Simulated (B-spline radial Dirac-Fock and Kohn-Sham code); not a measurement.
**Characteristic X-ray lines: Fm²²⁺**

System: the Fm²²⁺ ion, 1s2 2s2 2p6 3s2 3p6 3d10 4s2 4p6 4d10 4f14 5s2 5p6 5d10.

Method: Dirac-Fock energy differences between relaxed states, corrected for Breit and QED terms. Computed with a radial atomic solver. A line energy is the difference of two single-hole energies; the list is a selection of electric-dipole transitions between resolved j subshells. Electron correlation is not included.

| line | energy (eV) | wavelength (Å) |
| --- | --- | --- |
| K-N3 | 140546.3 | 0.088216 |
| K-N2 | 140168.6 | 0.088454 |
| K-M3 | 136503.3 | 0.090829 |
| K-M2 | 135132.7 | 0.091750 |
| K-L3 | 121052.3 | 0.10242 |
| K-L2 | 115278.2 | 0.10755 |
| L1-O3 | 27353.2 | 0.45327 |
| L2-O4 | 26543.8 | 0.46709 |
| L1-N3 | 26211.8 | 0.47301 |
| L1-N2 | 25834.2 | 0.47992 |
| L2-N4 | 25580.2 | 0.48469 |
| L2-N1 | 24691.2 | 0.50214 |
| L1-M3 | 22168.9 | 0.55927 |
| L2-M4 | 21885.2 | 0.56652 |
| L1-M2 | 20798.2 | 0.59613 |
| L3-O5 | 20786.8 | 0.59646 |
| L3-O1 | 20444.5 | 0.60644 |
| L3-N5 | 19873.4 | 0.62387 |
| L3-N4 | 19806.2 | 0.62599 |
| L2-M1 | 19424.8 | 0.63828 |
